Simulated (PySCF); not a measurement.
Level of theory: GFN2-xTB geometry, GIAO PBE0/pcSseg-1 shieldings, in PySCF (isolated molecule, a single conformation, equivalent nuclei averaged, non-relativistic Hamiltonian).

Chemical shifts δ = σref − σ; 1H (σref 31.72), 13C (σref 186.93) vs TMS, all at this level. Shifts are as computed. Against solution values, carbons near 30 ppm lie about +3 ppm off and those near 130 ppm about +5 ppm. Of 1211 compounds with measured shifts, 218 miss one by over three times the rms of a fit or turn the order of signals round; such compounds aren't used in these exercises. OH and NH positions are gas-phase values without hydrogen bonding to other molecules.

(1) Order these molecules by the shift of their most shielded carbon, lowest δ first.
A. O=P1(C(F)(F)F)CC1
B. CC(C)C1=NN([SiH3])CC1
C. N[C@@H]1C=CC1
D. C/C=C/[SiH]1[SiH2][SiH2][SiH2]1

(2) Order these molecules by the shift of their most shielded carbon-bound hydrogen, lowest δ first.
A. C/C=C/[SiH]1[SiH2][SiH2][SiH2]1
B. O=P1(C(F)(F)F)CC1
C. CC(C)C1=NN([SiH3])CC1

(3) How many 13C and 1H signals does each give (equivalence by symmetry and fast rotation, but not about amide C–N or C=N bonds)? `C=NC1CC1`, `O=P1(C(F)(F)F)CC1`, `C/C=C/[SiH]1[SiH2][SiH2][SiH2]1`, `CC(C)C1=NN([SiH3])CC1`, `N[C@@H]1C=CC1`

Results:

(1) A (11.1 ppm, three-membered-ring carbon), B (22.9 ppm, methyl carbon), D (27.0 ppm, allylic methyl carbon), C (47.4 ppm, allylic sp3 CH2).

(2) C (1.11 ppm, hydrogen on a methyl carbon), B (1.49 ppm, hydrogen on a three-membered-ring carbon), A (2.00 ppm, hydrogen on an allylic methyl carbon).

(3) C=NC1CC1: 3 C, 5 H; O=P1(C(F)(F)F)CC1: 2 C, 2 H; C/C=C/[SiH]1[SiH2][SiH2][SiH2]1: 3 C, 8 H; CC(C)C1=NN([SiH3])CC1: 5 C, 5 H; N[C@@H]1C=CC1: 4 C, 6 H.

Timing: 5 timed runs behind this (PBE0/pcSseg-1 NMR shielding; inputs of 12 to 23 atoms) took 6.6 to 59 s of wall time each (median 20 s), on one thread of Arm Neoverse V1 (where recorded). Some hosts were shared with other jobs, which can slow a run.
